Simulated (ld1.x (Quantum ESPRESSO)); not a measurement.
**Er (Z = 68): TM pseudisation with BP86, scalar-relativistic reference atom.**

The input file (ld1.x (Quantum ESPRESSO) 7.5):

```
&input
   title='Er', zed=68., rel=1, dft='BP', iswitch=3,
   config='[Xe] 4f11 5d1 6s2 6p0',
   nld=3, rlderiv=2.20, eminld=-6.0, emaxld=5.0, deld=0.02
 /
 &inputp
   pseudotype=2, tm=.true., lloc=1,
   nlcc=.true., new_core_ps=.true.,
   file_pseudopw='Er.UPF', file_wfcaegen='ae.wfc', file_wfcncgen='nc.wfc', file_beta='beta', file_chi='chi'
 /
3
5S  1  0   2.00   0.00  1.60  1.60  0.0
5D  3  2   1.00   0.00  1.95  1.95  0.0
5P  2  1   6.00   0.00  2.00  2.00  0.0
 &test
   configts(1)='5s2 5p6 5d1 6s2 6p0'
 /
```

Command:

```bash
ld1.x < Er.in > Er.out
```

Resulting log (shortened: banner, matrices, multipoles, cross overlaps and the repeated all-electron block are left out):

```
Program LD1 v.7.5
     --------------------------- All-electron run ----------------------------

     Er
     scalar relativistic calculation

     atomic number is 68.00
     dft =BP   lsd =0 sic =0 latt =0  beta=0.20 tr2=1.0E-14
     Exchange-correlation= BP
                           (   1   1   1   1   0   0   0)
     mesh =1267 r(mesh) = 100.03222 a.u. xmin = -7.00 dx = 0.01250
     1 Ry =  13.60569312 eV, c = 137.03599908

     n l     nl                  e(Ry)          e(Ha)          e(eV)
     1 0     1S 1( 2.00)     -4218.2178     -2109.1089    -57391.7763
     2 0     2S 1( 2.00)      -709.0717      -354.5358     -9647.4114
     2 1     2P 1( 6.00)      -627.1624      -313.5812     -8532.9794
     3 0     3S 1( 2.00)      -159.3479       -79.6739     -2168.0381
     3 1     3P 1( 6.00)      -134.4354       -67.2177     -1829.0861
     4 0     4S 1( 2.00)       -31.8791       -15.9396      -433.7376
     4 1     4P 1( 6.00)       -23.6776       -11.8388      -322.1503
     3 2     3D 1(10.00)      -103.2590       -51.6295     -1404.9100
     5 0     5S 1( 2.00)        -4.1248        -2.0624       -56.1208
     5 1     5P 1( 6.00)        -2.1940        -1.0970       -29.8504
     4 2     4D 1(10.00)       -12.6937        -6.3469      -172.7068
     4 3     4F 1(11.00)        -0.7044        -0.3522        -9.5835
     5 2     5D 1( 1.00)        -0.1629        -0.0814        -2.2158
     6 0     6S 1( 2.00)        -0.3346        -0.1673        -4.5519
     6 1     6P 1( 0.00)        -0.1038        -0.0519        -1.4126

     final scf error:  9.2E-15 reached in  21 iterations

     Etot =  -26175.915635 Ry,  -13087.957818 Ha, -356141.475349 eV

     Ekin =   28383.287333 Ry,   14191.643667 Ha,  386174.297276 eV
     Encl =  -64209.500139 Ry,  -32104.750069 Ha, -873614.754467 eV
     Eh   =   10208.314819 Ry,    5104.157409 Ha,  138891.198725 eV
     Exc  =    -558.017648 Ry,    -279.008824 Ha,   -7592.216882 eV

     normalization and overlap integrals

     s(1S/1S) =  1.000000  <r> =   0.0204  <r2> =    0.0006  r(max) =   0.0128
     s(2S/2S) =  1.000000  <r> =   0.0865  <r2> =    0.0088  r(max) =   0.0728
     s(2P/2P) =  1.000000  <r> =   0.0767  <r2> =    0.0072  r(max) =   0.0596
     s(3S/3S) =  1.000000  <r> =   0.2253  <r2> =    0.0580  r(max) =   0.2081
     s(3P/3P) =  1.000000  <r> =   0.2245  <r2> =    0.0584  r(max) =   0.2030
     s(4S/4S) =  1.000000  <r> =   0.5076  <r2> =    0.2909  r(max) =   0.4750
     s(4P/4P) =  1.000000  <r> =   0.5383  <r2> =    0.3296  r(max) =   0.4931
     s(3D/3D) =  1.000000  <r> =   0.2038  <r2> =    0.0487  r(max) =   0.1662
     s(5S/5S) =  1.000000  <r> =   1.2353  <r2> =    1.7184  r(max) =   1.0975
     s(5P/5P) =  1.000000  <r> =   1.4611  <r2> =    2.4321  r(max) =   1.2592
     s(4D/4D) =  1.000000  <r> =   0.5819  <r2> =    0.3930  r(max) =   0.5120
     s(4F/4F) =  1.000000  <r> =   0.7766  <r2> =    0.8005  r(max) =   0.5056
     s(5D/5D) =  1.000000  <r> =   2.8563  <r2> =   10.2806  r(max) =   1.8785
     s(6S/6S) =  1.000000  <r> =   3.7674  <r2> =   16.1547  r(max) =   3.1756
     s(6P/6P) =  1.000000  <r> =   5.3665  <r2> =   33.3405  r(max) =   4.3951

     ------------------------ End of All-electron run ------------------------

     --------------------- Generating NC pseudopotential ---------------------

      Generating local pot.: lloc=1, matching radius rcloc =   2.0000

      Computing core charge for nlcc:

       r > 0.98 : true rho core
      Core charge pseudized with two Bessel functions
      Integrated core pseudo-charge :  26.70

      Wfc   5S  rcut= 1.617  Using Troullier-Martins method

      Wfc   5D  rcut= 1.926  Using Troullier-Martins method

     ------------------- End of pseudopotential generation -------------------

     Computing logarithmic derivative in   2.19627
     Computing logarithmic derivative in   2.19627
     Computing the partial wave expansion
     R is outside the sphere for l=    0 j= 0.00
       no projector for channel:   1
     R is outside the sphere for l=    2 j= 0.00

     ---------------------- Testing the pseudopotential ----------------------

     Er
     scalar relativistic calculation

     atomic number is 68.00   valence charge is 11.00
     dft =BP   lsd =0 sic =0 latt =0  beta=0.20 tr2=1.0E-14
     mesh =1267 r(mesh) = 100.03222 xmin = -7.00 dx = 0.01250

     n l     nl             e AE (Ry)        e PS (Ry)    De AE-PS (Ry)
     1 0     5S   1( 2.00)       -4.12480       -4.12481        0.00001
     2 1     5P   1( 6.00)       -2.19397       -2.19397        0.00000
     3 2     5D   1( 1.00)       -0.16286       -0.16286       -0.00000
     2 0     6S   1( 2.00)       -0.33456       -0.32425       -0.01031  !
     3 1     6P   1( 0.00)       -0.10382       -0.10765        0.00383

     eps = 9.4E-15  iter = 32

     Etot =  -26175.915635 Ry,  -13087.957818 Ha, -356141.475349 eV
     Etotps =  -155.542009 Ry,     -77.771004 Ha,   -2116.256836 eV

     Ekin =      22.204900 Ry,      11.102450 Ha,     302.113060 eV
     Encl =    -146.885070 Ry,     -73.442535 Ha,   -1998.473192 eV
     Ehrt =      59.566777 Ry,      29.783389 Ha,     810.447290 eV
     Ecxc =     -90.292824 Ry,     -45.146412 Ha,   -1228.496459 eV
     (Ecc =     -75.382251 Ry,     -37.691125 Ha,   -1025.627769 eV)
     Epseu=      -0.135791 Ry,      -0.067896 Ha,      -1.847534 eV

     ---------------------- End of pseudopotential test ----------------------
```

Note: ghost state, extra bound levels that the all-electron valence spectrum of the same l lacks: s at -466.3 eV. A true bound ghost makes a file unfit for plane-wave use. ld1.x takes every shell without a wave as core, so the model core holds the 6s electrons as well and exchange and correlation see them twice. This cancels in the reference configuration, but the file is broken for other ones, and its errors say nothing about a proper core correction.

Generation and configuration tests took about 1.6 s on one core of a shared server CPU.
